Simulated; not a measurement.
Initial-state core-level shifts of the nobelium ion No+ when its valence configuration changes from [Rn] 5f14 7s1. Calculated with a radial shooting solver on a logarithmic mesh with Libxc functionals: scalar-relativistic Kohn-Sham, r2SCAN, spin-unpolarised, spherical densities, finite nucleus; meta-GGA in the generalised Kohn-Sham scheme; Fermi nuclear charge, rms radius 5.9 fm (estimated from 0.836 A^(1/3) + 0.57 fm). Shifts are changes of the shell-averaged eigenvalues in eV (positive: less bound); the change of the density at the nucleus, which sets a Mossbauer isomer shift, is in e/bohr^3, on a base of 1.636e+07.

[
 {"valence": "5f12 7s1 7p2", "3d": "-20.082", "4p": "-19.993", "4f": "-20.053", "5d": "-18.974", "density at nucleus": "+628"},
 {"valence": "5f14 7p1", "3d": "-1.876", "4p": "-1.878", "4f": "-1.877", "5d": "-1.895", "density at nucleus": "-378"},
 {"valence": "5f12 6d2 7s1", "3d": "-13.388", "4p": "-13.314", "4f": "-13.381", "5d": "-12.233", "density at nucleus": "+524"},
 {"valence": "5f12.5 6d1.5 7s1", "3d": "-9.976", "4p": "-9.932", "4f": "-9.979", "5d": "-9.184", "density at nucleus": "+386"},
 {"valence": "5f14 6d1", "3d": "+0.739", "4p": "+0.739", "4f": "+0.738", "5d": "+0.781", "density at nucleus": "-374"},
 {"valence": "5f13.5 7s1.5", "3d": "-3.831", "4p": "-3.824", "4f": "-3.837", "5d": "-3.641", "density at nucleus": "+338"},
 {"valence": "5f13 6d1 7s1", "3d": "-6.616", "4p": "-6.594", "4f": "-6.624", "5d": "-6.138", "density at nucleus": "+252"},
 {"valence": "5f13 7s2", "3d": "-7.865", "4p": "-7.841", "4f": "-7.868", "5d": "-7.430", "density at nucleus": "+731"},
 {"valence": "5f13 6d2", "3d": "-5.543", "4p": "-5.523", "4f": "-5.555", "5d": "-5.029", "density at nucleus": "-183"}
]

Run times: 10 timed runs behind this took 0.15 to 0.17 s of wall time each (median 0.17 s), on one thread (processor not recorded).
